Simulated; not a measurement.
Species: CN$_{2}$, net charge 0, triplet state. SMILES: [N][C][N]
Geometry: optimised at B3LYP-D3(BJ)/def2-TZVP.

Parts of the frozen-core correlation energy in cc-pVDZ (hartree). Frozen orbitals: 3; correlated occupied orbitals by spin: 8 and 6; virtual: 31 and 33.

The UHF reference is spin-contaminated (<S^2> 2.391 in cc-pVDZ, above the pure triplet value). 

```json
[
 {"term": "reference (HF)", "value": "-146.72837"},
 {"term": "MP2 opposite-spin", "value": "[?]"},
 {"term": "MP2 same-spin", "value": "[?]"},
 {"term": "CCSD correlation", "value": "-0.37980"},
 {"term": "(T)", "value": "-0.01545"},
 {"term": "CCSDT minus CCSD(T)", "value": "[?]"},
 {"term": "T1 diagnostic", "value": "0.044"},
 {"term": "largest doubles amplitude", "value": "0.101"},
 {"term": "<S^2> of the reference", "value": "2.391"}
]
```

What belongs in the gaps?


- MP2 opposite-spin, value: -0.23653
- MP2 same-spin, value: -0.09476
- CCSDT minus CCSD(T), value: -0.00174
